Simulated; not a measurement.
Breaking the Al1–H2 bond in AlH5Si (SMILES [AlH2][SiH3]) (multiplicity 1 held, fragments rigid). Energies count from the point at 1.583 Å.
Geometry at that point (charge 0, multiplicity 1):
```json
[
 {"atom": "Al", "x (Å)": "0.0339", "y (Å)": "-0.6045", "z (Å)": "-1.1593"},
 {"atom": "H", "x (Å)": "-1.2881", "y (Å)": "-0.7373", "z (Å)": "-2.0206"},
 {"atom": "H", "x (Å)": "1.3858", "y (Å)": "-1.1878", "z (Å)": "-1.7414"},
 {"atom": "Si", "x (Å)": "-0.0279", "y (Å)": "0.5276", "z (Å)": "1.0239"},
 {"atom": "H", "x (Å)": "-0.0393", "y (Å)": "2.0039", "z (Å)": "0.8270"},
 {"atom": "H", "x (Å)": "1.1451", "y (Å)": "0.2081", "z (Å)": "1.8784"},
 {"atom": "H", "x (Å)": "-1.2539", "y (Å)": "0.1849", "z (Å)": "1.7925"}
]
```

R- and RO- levels are restricted; in cc, def2 and unpolarised 6-31G sets they are followed outwards from rest. Unrestricted levels (U-) break spin symmetry where that is lower. Levels need not reach the same state.

Correlated levels freeze the cores.

Codes used: the program. Values without a source in brackets are computed.

One of these levels gives 72.95 kcal/mol for the energy at R = 5.067 Å. Name it.
A) U-PBE/cc-pV(T+d)Z
B) R-CCSD(T)/cc-pV(T+d)Z
C) R-r2SCAN/cc-pV(T+d)Z

B, R-CCSD(T)/cc-pV(T+d)Z. The others give 80.13 (U-PBE/cc-pV(T+d)Z), 112.23 (R-r2SCAN/cc-pV(T+d)Z). The R-CCSD(T) value is not the bond's true energy: this far out (T1 = 0.12) coupled cluster on a closed-shell reference fails, and the perturbative triples overshoot and pull the curve down.

Doubts at one or more of the structures used: a spin-contaminated determinant (U-PBE/cc-pV(T+d)Z); a restricted determinant that unrestricted orbitals would lower (R-r2SCAN/cc-pV(T+d)Z, R-CCSD(T)/cc-pV(T+d)Z); other coupled-cluster roots lie near (R-CCSD(T)/cc-pV(T+d)Z); T1 above 0.05 (R-CCSD(T)/cc-pV(T+d)Z).
